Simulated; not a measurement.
`C=N[SiH2]Cl` + H₂S → `C=N[SiH2]S` + HCl at 400 K and 1 bar (ligand exchange at the Si–Cl bond).

Gas-phase electronic energies from the program, PBE0-D4/def2-TZVP geometries. CBS: MP2 limit from def2 TZ/QZ plus the TZ coupled-cluster correction, frozen cores. This one scheme is used for every species. One conformer a species, not always the lowest.

```json
{"species": "`C=N[SiH2]Cl`", "CCSD(T)/CBS energy (Eh)": "-844.05696", "H − E (kJ/mol)": "156.8", "S (J/(mol·K))": "339.3"}
{"species": "H₂S", "CCSD(T)/CBS energy (Eh)": "-398.97279", "H − E (kJ/mol)": "53.4", "S (J/(mol·K))": "215.9"}
{"species": "`C=N[SiH2]S`", "CCSD(T)/CBS energy (Eh)": "-782.63012", "H − E (kJ/mol)": "180.3", "S (J/(mol·K))": "358.6"}
{"species": "HCl", "CCSD(T)/CBS energy (Eh)": "-460.38127", "H − E (kJ/mol)": "29.6", "S (J/(mol·K))": "195.4"}
```

H − E and S are ideal-gas, rigid-rotor, harmonic terms from PBE0-D4/def2-TZVP, for one conformer and one mirror image of each species. 1 Eh = 2625.50 kJ/mol, R = 8.31446 J/(mol·K).

Q: By hand: ΔE, ΔH, ΔS and ΔG.

A: ΔE = (-782.63012) + (-460.38127) − (-844.05696) − (-398.97279) = 0.01836 Eh = 48.2 kJ/mol. Δ(H − E) = 180.3 + 29.6 − 156.8 − 53.4 = -0.3, so ΔH = 47.9 kJ/mol. ΔS = 358.6 + 195.4 − 339.3 − 215.9 = -1.2 J/(mol·K). ΔG = 47.9 − 400 × (-1.2)/1000 = 48.4 kJ/mol.

Q: By hand: the equilibrium constant, and the temperature at which ΔG would vanish if ΔH and ΔS stayed fixed.

A: log₁₀ K = −ΔG/(RT ln 10) = -6.3. ΔH and −TΔS have one sign here, so there is no such temperature.

The number of gas molecules stays the same, so ΔS is small and ΔH decides. A doubt of 5 kJ/mol in ΔE shifts log₁₀ K by 0.7 here. Other conformers and mirror images would add mixing entropy, several J/(mol·K) or more a flexible species. These are equilibria of isolated gas molecules and say nothing of rates. Largest T1 diagnostic: 0.013 (customary marks: 0.02 for closed shells, 0.045 for open ones).

ΔS is within the doubt of such terms, so its sign, and with it that verdict, could turn.

Wall times of runs on species here (2 to 9 atoms): PBE0-D4/def2-TZVP relaxation (4 runs), 0.6 to 37 s each; PBE0-D4/def2-TZVP vibrational analysis (4 runs), 1.5 s to 2 min each. They ran on 2 threads of Arm Neoverse V1 or Intel Xeon Platinum 8488C (where recorded). Some hosts were shared, so the times are rough. The program was a development build.
